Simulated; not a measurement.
Values are calculated unless marked as measured or tabulated.
Be3+, 1 electrons, occupied as 1s1.

Level of theory: Dirac Kohn-Sham, LDA (Slater exchange, VWN5 correlation), spin-unpolarised, spherical densities, point nucleus (a radial shooting solver on a logarithmic mesh with Libxc functionals).

Energy parts (eV):
| part | energy |
|---|---|
| total | -208.991 |
| kinetic | 207.804 |
| electron-nucleus | -425.394 |
| Hartree | 33.084 |
| exchange-correlation | -24.485 |

Orbitals (lengths in bohr, moments of r in powers of bohr; <r^-3> diverges for s and p1/2):
| orbital | occ. | eigenvalue (eV) | <r^-3> | <r> | <1/r> | <r^4> | small-component weight |
|---|---|---|---|---|---|---|---|
| 1s1/2 | 1 | -183.6443 | - | 0.3864 | 3.908 | 0.1020 | 2.03e-04 |
| 2s1/2 | 0 | -37.5242 | - | 1.665 | 0.8931 | 17.71 | 4.24e-05 |
| 2p1/2 | 0 | -35.6468 | - | 1.433 | 0.8822 | 11.94 | 4.14e-05 |
| 2p3/2 | 0 | -35.6390 | 1.911 | 1.434 | 0.8819 | 11.96 | 4.14e-05 |

The highest occupied level is 1s1/2 at -183.64 eV. For comparison, the ionisation energy in NIST's Atomic Spectra Database is 217.72 eV (theoretical). In exact Kohn-Sham theory the highest level is minus the ionisation energy, but local and semilocal functionals leave it too shallow, through self-interaction and a potential that decays too fast; potentials with the right tail come closer. The density falls to 0.001 e/bohr^3 at r = 1.28 bohr. Summed over all electrons, <r^2> = 0.2002 bohr^2, which gives a Langevin (diamagnetic) susceptibility term of -0.159 x 10^-6 cm^3/mol.

Beside tabulated values, note that spin-unpolarised runs miss the spin-polarisation part of the exchange energy of open shells.

Time and hardware: the run behind this took 0.03 s on one thread of Intel Xeon Platinum 8375C. The host was shared, so the time is rough.
